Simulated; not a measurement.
Reactions of `NCC=CF`.

Calculated with an electronic-structure code (gas phase, PBE0-D4/def2-TZVP geometries, no zero-point term in ΔE). CBS: MP2 limit from def2 TZ/QZ plus the TZ coupled-cluster correction, frozen cores. This one scheme is used for every species. Double bonds are as drawn, so ΔE can hold a change between cis and trans. DFT in def2-TZVPP. B3LYP here is the variant with VWN-RPA as its local correlation; programs differ in this. Elements past krypton have def2 core potentials. For I outer-core shells are correlated without core-valence functions, which leaves a few kJ/mol of doubt a bond. One conformer a species, not always the lowest.

```
                             reaction  CCSD(T)/CBS(def2) (eV)
    `NC/C=C\F` + NH₃ → `NCN` + `C=CF`                    0.33
 `NC/C=C\F` + HI → `F/C=C\I` + CH₃NH₂                       ?
`NC/C=C\F` + H₂O → `O/C=C\F` + CH₃NH₂                    0.51
 `NC/C=C\F` + CH₃SH → `CSCN` + `C=CF`                    0.00
```

Question: Fill in the missing values. (Estimate.)

Answer: Computed: `NC/C=C\F` + HI → `F/C=C\I` + CH₃NH₂: +0.24 eV.

Largest T1 diagnostic: 0.013, for `O/C=C\F`.

Wall times of runs on species here (2 to 11 atoms): PBE0-D4/def2-TZVPP single point (11 runs), 0.2 to 4 s each; PBE0-D4/def2-TZVP vibrational analysis (9 runs), 0.8 s to 3.2 min each. They ran on 2 to 4 threads of various AMD EPYC, Arm Neoverse and Intel Xeon processors (where recorded). Some hosts were shared with other jobs. The program was a development build.
